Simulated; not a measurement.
Lr I, 103 electrons, occupied as [Rn] 5f14 7s2 7p1. Method: Dirac Kohn-Sham, BLYP, spin-unpolarised, spherical densities, point nucleus; open shells fill j = l - 1/2 first; computed with a radial shooting solver on a logarithmic mesh with Libxc functionals.

Spin-orbit splittings of the eigenvalues, e(l+1/2) - e(l-1/2), with zeta = 2 splitting/(2l+1) and mean radii in bohr:

shell  occ.  splitting (eV)  zeta (eV)  <r> j=l-1/2  <r> j=l+1/2
2p        6            6848       4565      0.03730      0.04918
3p        6            1624       1083       0.1149       0.1361
3d       10           303.5      121.4       0.1165       0.1225
4p        6           446.8      297.9       0.2619       0.3018
4d       10           77.59      31.03       0.2947       0.3059
4f       14           21.93      6.265       0.2873       0.2926
5p        6           118.8      79.22       0.5497       0.6330
5d       10           17.33      6.931       0.6868       0.7148
5f       14           2.651     0.7573       0.9774        1.013
6p        6           18.47      12.32        1.302        1.589
6d        0          0.7545     0.3018        2.779        3.098
7p        1           1.003     0.6688        4.530        5.831

Timing: the run behind this took 0.25 s (wall time) on one thread (processor not recorded).
